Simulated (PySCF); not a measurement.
Input of an EPR job (settings, then geometry in Å):

```
{"job": {"kind": "epr", "basis": "pcH-1"}, "charge": 0, "multiplicity": 2}
P      2.534638     1.412703    -0.381990
Si     1.168135    -0.339847    -0.689785
Si    -0.785929     0.380128    -1.804576
Si    -2.070572    -0.062312     0.104266
Br    -3.612076    -1.667463    -0.398953
Si    -0.169470    -0.997834     1.158321
H      1.658891     2.082309     0.451260
H      3.206794     0.865924     0.690565
H      2.030014    -1.274919    -1.435168
H     -1.032875     1.620526    -2.562000
H     -2.948085     0.740285     0.970452
H     -0.159293    -2.428032     1.460495
H      0.175441    -0.330983     2.419386
```

Method used: PySCF 2.14.0, UKS B3LYP, def2-TZVP with uncontracted s and p shells and three added tight s functions on Br, pcH-1 on H P Si, non-relativistic, mean-field spin-orbit, GIAO. Isolated species at its GFN2-xTB geometry (one conformer only). Scalar relativity, which matters for contact couplings of copper and heavier atoms, is left out. Couplings are sensitive to structure, and on GFN2-xTB geometries they can be far from those on DFT ones, by a factor of two or more for some ions and for spin on atoms past the first row.

Output of the driver script. Atoms in this output count from 0.

```
UKS, coarse grid
  cycle   1  E = -4077.74522084  |g| = 1.56e+00
  cycle   2  E = -4077.76184129  |g| = 4.79e-01
  cycle   3  E = -4077.77535635  |g| = 2.22e-01
  cycle   4  E = -4077.79144001  |g| = 7.07e-02
  cycle   5  E = -4077.79463249  |g| = 1.00e-02
  cycle   6  E = -4077.79466647  |g| = 3.28e-03
  cycle   7  E = -4077.79467671  |g| = 9.76e-04
  cycle   8  E = -4077.79467406  |g| = 4.11e-04
UKS, final grid
  cycle   1  E = -4077.79472525  |g| = 2.49e-04
  cycle   2  E = -4077.79472525  |g| = 2.81e-04
  cycle   3  E = -4077.79472531  |g| = 3.87e-05
  cycle   4  E = -4077.79472531  |g| = 2.61e-05
E = -4077.79472531 Eh   <S^2> = 0.7536 (exact 0.7500)
g shifts (ppm)      1          2          3
  rmc          -129       -129       -129
  gc             52         -4         41
  oz_so       -9020      -2112       3641
  total       -9094      -2244       3556
hyperfine (MHz)  atom isotope    a_iso     a_fc   dipolar eigenvalues
    0   31P      45.11      45.29    -15.89    -13.47     29.36
    1  29Si       2.66       2.62     -7.71      2.72      5.00
    2  29Si    -295.41    -296.07   -164.10     80.84     83.26
    3  29Si      19.94      19.70     -7.97      1.86      6.11
    4  79Br      43.48      39.81    -23.87    -21.52     45.40
    5  29Si      -9.69      -9.73     -2.26      1.06      1.20
    6    1H       1.36       1.36     -2.29     -0.25      2.54
    7    1H      14.62      14.61     -1.64      0.19      1.45
    8    1H      18.00      18.00     -2.05     -1.18      3.24
    9    1H      -6.65      -6.69     -9.66      2.31      7.35
   10    1H      18.89      18.92     -1.71     -0.76      2.47
   11    1H      20.61      20.62     -0.96     -0.51      1.47
   12    1H      -5.29      -5.29     -0.85     -0.70      1.54
```

|g| in the SCF lines is the orbital gradient. In the g block, columns 1 to 3 are the principal axes in rising order; rmc is the relativistic mass correction, gc the gauge correction and oz_so the orbital-Zeeman/spin–orbit term. a_fc is the Fermi-contact part of a_iso, the rest being spin–orbit.

Problem. What does the output say about convergence, stability and spin contamination?

Solution. The SCF converged after 12 cycles in all, 8 of them on the coarse grid; no stability test was run. ⟨S²⟩ = 0.7536 against the exact 0.7500, so spin contamination is small.

Problem. What are the principal g values and g_iso?

Solution. Adding the total shifts to 2.002319 gives 1.99323, 2.00008, 2.00587; their mean shift is -2594 ppm, so g_iso = 1.99973.

Problem. Which couplings shape the isotropic spectrum at natural abundance (0.05 mT or more)? Keep the log's numbering.

Solution. atom 0 (31P, I = 1/2): 45.1 MHz = 1.61 mT in magnitude, a 1:1 doublet; atom 4 (79Br, I = 3/2): 43.5 MHz = 1.55 mT in magnitude, a 1:1:1:1 quartet; atom 11 (1H, I = 1/2): 20.6 MHz = 0.74 mT in magnitude, a 1:1 doublet; atom 10 (1H, I = 1/2): 18.9 MHz = 0.67 mT in magnitude, a 1:1 doublet; atom 8 (1H, I = 1/2): 18.0 MHz = 0.64 mT in magnitude, a 1:1 doublet; atoms 6, 7 (1H, I = 1/2): mean 8.0 MHz = 0.29 mT in magnitude, a 1:2:1 triplet; atom 9 (1H, I = 1/2): -6.6 MHz = 0.24 mT in magnitude, a 1:1 doublet; and 1 smaller. Together 768 lines to first order. Class means assume fast exchange of nuclei equivalent by connectivity; if that motion is slow, each nucleus keeps its own coupling. The 1H value of +8.0 MHz is a mean of couplings from 1.4 to 14.6 MHz in this one geometry, not an average over conformers. Main isotope only: 79Br (natural samples also hold 49 % 81Br, magnetic too, which adds its own pattern).

Problem. How large is the spin–orbit part of a_iso for atom 4 (79Br)?

Solution. a_iso − a_fc = 43.48 − (39.81) = +3.67 MHz.

The species is `P[Si@@H]1[SiH][Si@@H](Br)[SiH2]1` [radical]. The run used 331 basis functions and 11 iterations of the response equations.

Conformer computed: `[PH2:1][Si@@H:2]1[SiH:3][Si@@H:4]([Br:5])[SiH2:6]1`: H–P1–Si2–Si3 64°, H–P1–Si2–Si3 156°.
Labels such as C1 count atoms from 1, the log's own numbers from 0.

Run time: the PySCF run behind this (13 atoms in its input) took 3.8 min of wall time on one thread of Arm Neoverse V2, with a peak memory of 1.6 GiB. The host was shared with other jobs, which can slow a run.
